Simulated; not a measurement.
Neutral fluorine, configuration [He] 2s2 2p5. All-electron calculation, scalar-relativistic Kohn-Sham, SCAN, spin-polarised, spherical densities, finite nucleus; open shells are filled with parallel spins first; meta-GGA in the generalised Kohn-Sham scheme; Fermi nuclear charge, rms radius 2.8976 fm. Program: a radial shooting solver on a logarithmic mesh with Libxc functionals.

Unscreened Slater integrals over Kohn-Sham orbitals (eV). They are taken over the spin-up orbitals.

integral,value
"F0(2p,2p)",23.683
"F2(2p,2p)",10.459
"F0(2p,2s)",24.231
"G1(2p,2s)",14.615
"F0(2p,1s)",34.674
"G1(2p,1s)",3.6403
"F0(2s,2s)",24.958
"F0(2s,1s)",35.636
"G0(2s,1s)",2.5851
"F0(1s,1s)",145.47

Derived for the open shells (J is the average intra-shell exchange parameter used in DFT+U). 2p: J = F2/5 = 2.092 eV.

The run behind this needed 3.6 s of wall time on one thread (processor not recorded).
